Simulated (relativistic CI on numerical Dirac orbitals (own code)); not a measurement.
## Mc13+: sensitivity of the levels to the model

Base calculation: Dirac-Coulomb-Breit CI, orbitals from a KLI potential per configuration, model QED (radiative potential, 1s self-energy scaled to tabulated hydrogen-like ionisation energies up to Z = 110 and extrapolated), unscaled Slater integrals.

Configurations in the expansion (outside the closed core [Xe] 4f14 5d10 5f14 6s2): 6p⁶6d², 6p⁶6d7s, 6p⁶7s², 6p⁶6d6f, 6p⁵6d³, 6p⁶6d7p, 6p⁶6f², 6p⁶7s7p, 6p⁶6f7s, 6p⁶5g², 6p⁶6d6g, 6p⁶5g7s, 6p⁶6d5g, 6p⁶7p², 6p⁶6d7d. Double excitations out of closed p, d and f shells are left out; levels of such configurations are missing from the list, as are those of other unlisted configurations, and high levels can miss mixing partners.

The lowest level and the first level of each name with at least 55 % of one term (blank where a level has no safe partner in the second run):

| Level | Base (cm⁻¹) | Shift (cm⁻¹) |
| --- | --- | --- |
| 6p⁶6d² ³F2 | 0 | 0 |
| 6p⁶6d² ³P0 | 24964 | -2 |
| 6p⁶6d² ³F3 | 52859 | -173 |
| 6p⁶6d² ³P1 | 68857 | -175 |
| 6p⁶6d² ¹G4 | 68885 | -188 |
| 6p⁶6d² ³F4 | 115894 | -347 |
| 6p⁶6d² ¹S0 | 150318 | -345 |
| 6p⁶6d7s ³D1 | 246461 | -870 |
| 6p⁶6d7s ³D2 | 251723 | -847 |
| 6p⁶6d7s ³D3 | 303425 | -878 |
| 6p⁶6d7s ¹D2 | 314914 | -825 |
| 6p⁶6d7p ³F°2 | 385600 | -1012 |
| 6p⁵6d³ ⁵D°0 | 473664 | -906 |
| 6p⁶7s² ¹S0 | 503350 | -497 |

At this charge energies of transitions that change n are usually good to better than 1 %, and those within a shell (Δn = 0) to a few per cent. Terms inside the open d or f shell come out 10 to 20 % too wide with unscaled integrals. Levels and lines within the n = 5 or 6 shells can be off by up to 10 % or somewhat more, and those that change n by about 2 %, since core polarisation is missing.

Q: One thing was changed in a second run, which moved the levels as shown. Which?
A. configuration mixing switched off
B. non-relativistic limit
C. QED terms removed
D. one mean potential for all configurations
E. Breit term removed

A: D. One mean potential for all configurations. One potential for all configurations removes the relaxation of the orbitals, which moves whole configurations and changes the integrals a little.

LS names give the leading component of a level, which can be under half, so a name can repeat, a term be missing and a line seem to break the LS rules.

Of two timed runs behind this, the shorter took 0.78 s of wall time and the longer 2.5 s, on one thread of Intel Xeon Platinum 8375C (Ice Lake). The hosts were shared with other jobs.
